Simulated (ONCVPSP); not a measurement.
## Building the ONCV potential for Pt (Z = 78) (LDA (Perdew-Zunger), scalar-relativistic).

The input file (ONCVPSP 4.0.1):

```
# ATOM AND REFERENCE CONFIGURATION
# atsym  z   nc   nv     iexc    psfile
  Pt 78.00   12    3        3      upf
#
#   n    l    f
    1    0    2.00
    2    0    2.00
    2    1    6.00
    3    0    2.00
    3    1    6.00
    3    2   10.00
    4    0    2.00
    4    1    6.00
    4    2   10.00
    4    3   14.00
    5    0    2.00
    5    1    6.00
    5    2    9.00
    6    0    0.75
    6    1    0.25
#
# PSEUDOPOTENTIAL AND OPTIMIZATION
# lmax
    2
#
#   l,   rc,      ep,       ncon, nbas, qcut
    0    1.90    0.00    3    6    3.80
    1    3.70    0.00    4    7    2.10
    2    0.50    0.00    4    8   19.60
#
# LOCAL POTENTIAL
# lloc, lpopt,  rc(5),   dvloc0
    4    5    0.40    1.00
#
# VANDERBILT-KLEINMAN-BYLANDER PROJECTORs
# l, nproj, debl
    0    2    1.40
    1    1    2.00
    2    1    1.80
#
# MODEL CORE CHARGE
# icmod, fcfact, rcfact
    3    3.00    1.05
#
# LOG DERIVATIVE ANALYSIS
# epsh1, epsh2, depsh
   -2.00    5.00    0.02
#
# OUTPUT GRID
# rlmax, drl
    6.00    0.01
#
# TEST CONFIGURATIONS
# ncnf
    4
# nvcnf
#   n    l    f
    3
    5    2    9.00
    6    0    1.00
    6    1    0.00
#
    3
    5    2    9.00
    6    0    0.00
    6    1    0.00
#
    3
    5    2    8.00
    6    0    0.00
    6    1    0.00
#
    3
    5    2    8.00
    6    0    1.00
    6    1    1.00
#
```

Command:

```bash
oncvpsp.x < Pt.dat > Pt.out
```

Resulting log (shortened: citation, most of the input echo, consistency checks and plot data are left out):

```
ONCVPSP  (Optimized Norm-Conservinng Vanderbilt PSeudopotential)
scalar-relativistic version 4.0.1

#   n    l    f        energy (Ha)
    1    0    2.00    -2.8802731E+03
    2    0    2.00    -5.0605052E+02
    2    1    6.00    -4.3869869E+02
    3    0    2.00    -1.1887015E+02
    3    1    6.00    -9.9261455E+01
    3    2   10.00    -7.7973351E+01
    4    0    2.00    -2.5535214E+01
    4    1    6.00    -1.9103211E+01
    4    2   10.00    -1.1294168E+01
    4    3   14.00    -2.6111818E+00
    5    0    2.00    -3.7759809E+00
    5    1    6.00    -2.0887408E+00
    5    2    9.00    -2.5371841E-01
    6    0    0.75    -2.3441704E-01
    6    1    0.25    -4.7910418E-02

Reference configufation results
  iterations    28
  all-electron total energy (Ha)   -1.84031983D+04

Begin loop to  construct optimized pseudo wave functions
and semi-local pseudopoentials for all angular momenta

   Wellstate for l =  0  n =  7
     eigenvalue =   1.1656
     asymptotic potential =   1.6656
     half-point radius =  3.5498

Calculating optimized projector #   1

 for l=   0

    Fraction of norm inside rc  0.159124
    Optimizing pswf for qcut=   3.80 a_B^-1,  ecut=   7.20 Ha
    Residual kinetic energy error=  3.40D-04 Ha
 ERROR pspot:  first pseudo wave function has node,          program will stop
 ERROR pspot: try changing psp parameters for this l
```

The run stopped because the optimised pseudo-wave of the first projector has a node, so the radial equation cannot be inverted for a potential.

The run took about 0.43 s on one core of a shared server CPU.
